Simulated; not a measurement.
Reaction (redistribution): `F[CH2][AlH][GeH3]` + `C#CC[SiH3]` → `C#[C][AlH][GeH3]` + `FCC[SiH3]`

Program: an electronic-structure code. Geometries: PBE0-D4/def2-TZVP. ΔE: electronic, gas phase. CCSD(T)/CBS is the MP2 limit (def2-TZVPP, def2-QZVPP) plus CCSD(T) − MP2 in def2-TZVPP, frozen cores. Functionals use def2-TZVPP. B3LYP here is the variant with VWN-RPA as its local correlation; programs differ in this. For Ge outer-core shells are correlated without core-valence functions, which leaves a few kJ/mol of doubt a bond. Scalar relativity is left out up to krypton. Each species was taken in one conformer, which may not be the lowest.

```tsv
level	ΔE (kcal/mol)	difference from CCSD(T)/CBS
PBE-D4	-14.6	3.8
r2SCAN-D4	-17.2	1.2
PBE0-D4	-15.7	2.7
B3LYP-D4	-16.1	2.3
ωB97X-V	-17.1	1.3
ωB97M-V	-17.0	1.4
B2PLYP	-17.6	0.8
PBE	-14.7	3.7
r2SCAN	-17.2	1.2
PBE0	-15.7	2.7
B3LYP	-16.1	2.3
HF/def2-TZVPP	-19.8	-1.4
MP2/def2-TZVPP	-18.9	-0.5
SCS-MP2/def2-TZVPP	-19.3	-0.9
CCSD/def2-TZVPP	-19.0	-0.6
CCSD(T)/def2-TZVPP	-19.1	-0.7
HF/def2-QZVPP	-19.6	-1.2
MP2/def2-QZVPP	-18.4	0.0
SCS-MP2/def2-QZVPP	-18.8	-0.4
HF/CBS(def2)	-19.6	-1.2
MP2/CBS(def2)	-18.2	0.2
CCSD/CBS(def2)	-18.2	0.2
CCSD(T)/CBS	-18.4	0
```

Largest T1 diagnostic among the species: 0.013.

From PBE to PBE0 (25 % exact exchange), in def2-TZVPP and without D4, ΔE moves by −1.0 kcal/mol.

CCSD(T)/CBS has its own doubt, a few kJ/mol and more with outer-core shells, so smaller differences from it don't rank the levels.

Wall-clock times of runs on species here (9 to 11 atoms): PBE-D4/def2-TZVPP single point (4 runs), 1.8 to 3.9 s each on 2 to 4 threads; PBE0-D4/def2-TZVP vibrational analysis (3 runs), 1.9 to 3.4 min each on 2 threads. They ran on various AMD EPYC and Arm Neoverse processors. The hosts were shared with other jobs. The program was a development build.
